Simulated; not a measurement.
Results of a calculation; reference values are marked as such.
Question: Es III, 97 electrons, occupied as [Rn] 5f11. Code: a radial shooting solver on a logarithmic mesh with Libxc functionals. Model: scalar-relativistic Kohn-Sham, PBEsol, spin-polarised, spherical densities, point nucleus; open shells are filled with parallel spins first (spin-orbit coupling, left out, can overturn this in heavy ions); hard spherical wall at 7 bohr. Some entries of the table are withheld. Estimate them.

| orbital | occ. | eigenvalue (eV) | r(max) (bohr) |
|---|---|---|---|
| 1s down | 1 | -139346.6 | 0.007037 |
| 1s up | 1 | -139346.5 | 0.007037 |
| 2s up | 1 | -26825.62 | 0.04288 |
| 2s down | 1 | -26825.60 | 0.04288 |
| 2p up | 3 | -21612.30 | 0.03757 |
| 2p down | 3 | -21612.28 | 0.03757 |
| 3s up | 1 | -6937.708 | 0.1221 |
| 3s down | 1 | -6937.311 | 0.1221 |
| 3p up | 3 | -5516.827 | 0.1270 |
| 3p down | 3 | -5516.405 | 0.1270 |
| 3d up | 5 | -4432.385 | 0.1042 |
| 3d down | 5 | -4432.047 | 0.1042 |
| 4s up | 1 | -1850.382 | 0.2709 |
| 4s down | 1 | -1850.113 | 0.2710 |
| 4p up | 3 | -1388.344 | 0.2937 |
| 4p down | 3 | -1388.112 | 0.2937 |
| 4d up | 5 | -975.4575 | 0.2961 |
| 4d down | 5 | -975.1984 | 0.2961 |
| 4f up | 7 | -555.1413 | 0.2535 |
| 4f down | 7 | -554.7479 | 0.2535 |
| 5s up | 1 | -434.6049 | 0.5524 |
| 5s down | 1 | -433.3980 | 0.5521 |
| 5p up | 3 | -287.1238 | 0.6190 |
| 5p down | 3 | -285.5990 | 0.6185 |
| 5d up | 5 | -146.6566 | 0.6911 |
| 5d down | 5 | -144.8971 | 0.6903 |
| 6s up | 1 | -73.5605 | 1.161 |
| 6s down | 1 | -72.0129 | 1.163 |
| 6p up | 3 | -39.6141 | 1.416 |
| 6p down | 3 | -38.5246 | 1.424 |
| 5f up | 7 | -19.7939 | 0.8479 |
| 5f down | 4 | -18.1279 | 0.8477 |
| 7s up | 0 | -15.4320 | 2.876 |
| 7s down | 0 | -15.1692 | 2.904 |
| 6d up | 0 | -13.1644 | 2.098 |
| 6d down | 0 | -12.7291 | 2.134 |
| 7p up | 0 | (1) | 3.726 |
| 7p down | 0 | (2) | 3.756 |

Answer: 
(1) 7p up eigenvalue (eV): -9.2114
(2) 7p down eigenvalue (eV): -9.0283

Timing: the run behind this took 0.34 s of wall time on one thread (processor not recorded).
